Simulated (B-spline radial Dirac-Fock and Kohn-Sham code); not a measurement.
Hs⁴⁺: non-radiative channels of the K vacancy

System: Hs⁴⁺, configuration 1s2 2s2 2p6 3s2 3p6 3d10 4s2 4p6 4d10 4f14 5s2 5p6 5d10 5f14 6s2 6p6 6d4 (predicted ground configuration).

The run's input, task.json:

```json
{"items": [{
  "Z": 108,
  "q": 4,
  "cfg": [[1, 0, 2], [2, 0, 2], [2, 1, 6], [3, 0, 2], [3, 1, 6], [3, 2, 10], [4, 0, 2], [4, 1, 6], [4, 2, 10], [4, 3, 14], [5, 0, 2], [5, 1, 6], [5, 2, 10], [5, 3, 14], [6, 0, 2], [6, 1, 6], [6, 2, 4]],
  "A": 269,
  "rrms": 5.9666,
  "do": ["binding", "quiet", "decay"],
  "holes": ["K", "L1", "L2", "L3", "M1", "M2", "M3", "M4", "M5", "N1", "N2", "N3", "N4", "N5", "N6", "N7"]
}]}
```

Launch: `python xray_run.py task.json out`

Level of theory: independent-particle radiative and Coulomb Auger rates from relativistic LDA hole-state orbitals, with Dirac-Fock energies; a radial B-spline solver. Kinetic energies are configuration averages from the vacuum level; the two-hole energies are estimated from single-hole states. The rates lack the Breit term, which in heavy atoms raises K-L1L1 and K-L1L2.

```
transition  kinetic energy (eV)  width (meV)  share (%)
    K-L1L1             103018.3          370       12.4
    K-L1L2             104070.3          685       22.9
    K-L1L3             112871.9          200        6.7
    K-L2L3             113846.1          399       13.4
    K-L3L3             122624.7         94.5        3.2
    K-L1M1             128754.2          155        5.2
    K-L1M2             129216.8          164        5.5
    K-L2M1             129792.1          115        3.9
    K-L2M3             132406.4         91.3        3.1
    K-L3M2             138996.1         71.1        2.4
```

The listed channels hold 79 % of the non-radiative rate. Summed by principal shells, of 2.99 eV in all: KLL 59.4 %, KLM 25.9 %, KLN 7.2 %, KMM 2.7 %, KLO 2.0 %, KMN 1.5 %.

Values without a named source are computed, but for edge energies of neutral atoms, which are taken from tables.
